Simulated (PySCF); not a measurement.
Calculation: PySCF with PBE-D3(BJ)/def2-TZVP // B3LYP-D3(BJ)/def2-TZVP. All species are isolated molecules in the gas phase. 

Reference species (SMILES): `C=NC#N` (neutral, multiplicity 1).

```yaml
HOMO: -7.16 eV
LUMO: -3.56 eV
S1 oscillator strength: 0.001
```

Changed species: `[H]/N=c1\cn1`.

Predict the effect on the HOMO, LUMO and S1 oscillator strength.

the HOMO increases by 1.15 eV, to -6.01 eV; the LUMO rises by 0.64 eV, to -2.92 eV; the S1 oscillator strength stays essentially unchanged.
